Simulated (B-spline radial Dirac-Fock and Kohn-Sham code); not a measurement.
**Relativistic shifts of the levels of Cm⁴⁹⁺**

System: curium as Cm⁴⁹⁺ in the configuration [Kr] 4d10 4f1.

Both columns are ΔSCF binding energies of the configuration average from an atomic code on a B-spline grid: non-relativistic Hartree-Fock with a point nucleus, and Dirac-Fock with a finite nucleus and the Coulomb interaction alone, averaged over the two j levels with weights 2j+1.

| shell | Hartree-Fock (eV) | Dirac-Fock (eV) | shift (eV) | shift (%) |
| --- | --- | --- | --- | --- |
| 1s | 112707.2 | 131456.5 | +18749.31 | +16.64 |
| 2s | 21789.9 | 27022.2 | +5232.31 | +24.01 |
| 2p | 21158.2 | 22985.1 | +1826.88 | +8.63 |
| 3s | 7298.9 | 8697.9 | +1398.98 | +19.17 |
| 3p | 6994.6 | 7549.0 | +554.39 | +7.93 |
| 3d | 6437.5 | 6430.9 | -6.57 | -0.10 |
| 4s | 3323.1 | 3787.8 | +464.65 | +13.98 |
| 4p | 3178.3 | 3371.5 | +193.21 | +6.08 |
| 4d | 2914.1 | 2929.2 | +15.16 | +0.52 |
| 4f | 2605.2 | 2576.6 | -28.63 | -1.10 |

Relativity binds 1s, 2s, 2p, 3s, 3p, 4s, 4p, 4d more strongly, among those listed most of all 2s in relative terms, and 3d, 4f more weakly, because the contracted s and p shells screen the nucleus better.

Values without a named source are computed, but for edge energies of neutral atoms, which are taken from tables.
